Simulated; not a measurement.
Species: Eu+. Configuration: [Kr] 4d10 4f7 5s2 5p5 6s1 5d1 (not the ground configuration). All-electron calculation, scalar-relativistic Kohn-Sham, PBE, spin-unpolarised, spherical densities, point nucleus. Program: a radial shooting solver on a logarithmic mesh with Libxc functionals.

Unscreened Slater integrals over Kohn-Sham orbitals (eV). Empty in this configuration: 6p.

integral     value
F0(5d,5d)   9.4297
F2(5d,5d)   4.7682
F4(5d,5d)   3.0953
F0(5d,6s)   7.4599
G2(5d,6s)   2.4191
F0(5d,4f)   12.221
F2(5d,4f)   3.0282
F4(5d,4f)   1.5004
G1(5d,4f)   1.6919
G3(5d,4f)   1.2622
G5(5d,4f)  0.93596
F0(5d,5p)   11.329
F2(5d,5p)   5.1443
G1(5d,5p)   5.8264
G3(5d,5p)   3.5632
F0(5d,6p)   6.1739
F2(5d,6p)   2.2962
G1(5d,6p)   1.5049
G3(5d,6p)   1.1083
F0(6s,6s)   6.5794
F0(6s,4f)   8.5281
G3(6s,4f)  0.36047
F0(6s,5p)   8.1506
G1(6s,5p)  0.64920
F0(6s,6p)   5.7096
G1(6s,6p)   3.5018
F0(4f,4f)   27.255
F2(4f,4f)   12.552
F4(4f,4f)   7.7993
F6(4f,4f)   5.5900
F0(4f,5p)   18.049
F2(4f,5p)   6.4522
G2(4f,5p)   3.6765
G4(4f,5p)   2.7675
F0(4f,6p)   6.7794
F2(4f,6p)  0.83694
G2(4f,6p)  0.22636
G4(4f,6p)  0.20190
F0(5p,5p)   15.272
F2(5p,5p)   8.2164
F0(5p,6p)   6.5503
F2(5p,6p)   1.4404
G0(5p,6p)  0.27382
G2(5p,6p)  0.36521
F0(6p,6p)   5.1645
F2(6p,6p)   2.8196

Derived for the open shells (J is the average intra-shell exchange parameter used in DFT+U). 4f: F4/F2 = 0.621, F6/F2 = 0.445, J = (286 F2 + 195 F4 + 250 F6)/6435 = 1.011 eV. 5p: J = F2/5 = 1.643 eV. 5d: Racah B = F2/49 - 5 F4/441 = 0.06222 eV, C = 35 F4/441 = 0.2457 eV, C/B = 3.95, F4/F2 = 0.649, J = (F2 + F4)/14 = 0.5617 eV.

The calculation behind this took 0.27 s of wall time on one thread of Arm Neoverse N1. The host was shared with other jobs, which can slow a run.
